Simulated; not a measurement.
Consider the cleavage of the Ga–Ga bond: `C[O][Ga]([F])[GaH2]` + H–F → `C[O][Ga]([F])[F]` + `[GaH3]`.

Isolated molecules relaxed with PBE0-D4/def2-TZVP; ΔE leaves out vibrations. CCSD(T)/CBS adds triple-zeta CCSD(T) − MP2 to the extrapolated MP2 energy (def2 sets, frozen cores). This one scheme is used for every species. DFT in def2-TZVPP. For Ga outer-core shells are correlated without core-valence functions, which leaves a few kJ/mol of doubt a bond. Scalar relativity is left out up to krypton. Each species was taken in one conformer, which may not be the lowest.

```json
{"level": "PBE-QIDH", "ΔE (kJ/mol)": "-15.2"}
{"level": "revPBE", "ΔE (kJ/mol)": "-3.8"}
{"level": "BLYP", "ΔE (kJ/mol)": "-11.2"}
{"level": "HF/def2-TZVPP", "ΔE (kJ/mol)": "-42.0"}
```

Question: What does CCSD(T)/CBS give? (Best estimate.)

Answer: The calculation gave: -4.7 kJ/mol. The listed levels differ from it by -10.5, 0.9, -6.5, -37.3 kJ/mol.

Question: What do rigid-rotor, harmonic-oscillator terms from PBE0-D4/def2-TZVP frequencies (298.15 K, 1 bar) make of the CCSD(T)/CBS value? (Estimate.)

Answer: The calculation gave: ΔZPE = -5.0 kJ/mol, ΔH = -13.2 kJ/mol, ΔS = -7 J/(mol·K), ΔG = -10.9 kJ/mol.

Largest T1 diagnostic among the species: 0.015.

From PBE to PBE0 (25 % exact exchange), in def2-TZVPP and without D4, ΔE moves by −4.4 kJ/mol. Leaving LDA and LC-ωPBE aside and taking each functional with its dispersion term where it has one, the values, not all of them listed here, spread over 30.4 kJ/mol, from B97M-V to PBE-D4. LDA lies +4.5 kJ/mol from PBE without D4. The D4 term adds +6.3 kJ/mol with B3LYP and +3.7 kJ/mol with PBE0; it sums over pairs of atoms, weighted by their polarisabilities, and B3LYP, whose exchange is more repulsive, gets the larger term.

CCSD(T)/CBS has its own doubt, a few kJ/mol and more with outer-core shells, so smaller differences from it don't rank the levels.

B3LYP here is the variant with VWN-RPA as its local correlation; programs differ in this.

Wall times of runs on species here (2 to 10 atoms): PBE-D4/def2-TZVPP single point (4 runs), 0.2 to 7 s each on 2 to 4 threads; LC-wPBE/def2-TZVPP single point (2 runs), 6 to 6.5 s each on 2 to 4 threads; CCSD(T)/def2-TZVPP single point (4 runs), 0.25 s to 3.3 min each on 2 to 4 threads, plus one NVIDIA H100 GPU for one of the runs; PBE0-D4/def2-TZVP vibrational analysis (4 runs), 1.2 s to 5.2 min each on 2 to 4 threads, plus one NVIDIA H100 GPU for one of the runs. The processor was AMD EPYC 7R13 (where recorded). Some hosts and some GPUs were shared, so the times are rough. The program was a development build.
